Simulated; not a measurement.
C₂H₉ClN₂Si, SMILES `CC[Si](N)(N)Cl` from Hartree–Fock to CCSD(T)

```xyz
15

C    -0.5076   -1.4949   -1.3420
C    -0.5641   -0.9894    0.0957
Si    0.0321    0.7629    0.3189
N    -0.0537    1.1299    1.9795
N     1.6068    1.1482   -0.2008
Cl   -1.1700    1.9408   -0.9122
H    -0.8391   -2.5334   -1.4157
H     0.5100   -1.4447   -1.7382
H    -1.1436   -0.8950   -1.9966
H     0.0514   -1.6206    0.7478
H    -1.5876   -1.0582    0.4824
H     0.2586    2.0298    2.3079
H    -0.8102    0.7756    2.5418
H     2.4215    0.7932    0.2700
H     1.7954    1.4559   -1.1384
```

Charge 0, multiplicity 1. The geometry is a stationary point of PBE0-D4/def2-TZVP. It is one conformer, not always the lowest. Frozen core, restricted reference. CBS rows extrapolate triple and quadruple zeta; past MP2 they add the triple-zeta difference.

| basis | HF (Eh) | MP2 corr. |
| --- | --- | --- |
| def2-TZVPP | -938.55870 | -1.09233 |
| def2-QZVPP | -938.59016 | -1.17535 |

Question: Estimate the CCSD correlation energy and the (T) correction in each basis where they were run (hartree).

Answer: 
```csv
basis,CCSD corr.,(T)
def2-TZVPP,-1.15132,-0.04567
CBS(def2),-1.29582,as TZ
```

Wall-clock times of runs on this molecule (15 atoms): PBE0-D4/def2-TZVPP single point, 4.3 s; MP2/def2-QZVPP single point, 9 s; CCSD(T)/def2-TZVPP single point, 10 s; PBE0-D4/def2-TZVP relaxation, 26 s. They ran on one NVIDIA H100 GPU, with 2 threads of AMD EPYC 7R13. The hosts and some GPUs were shared, and the program was a development build.
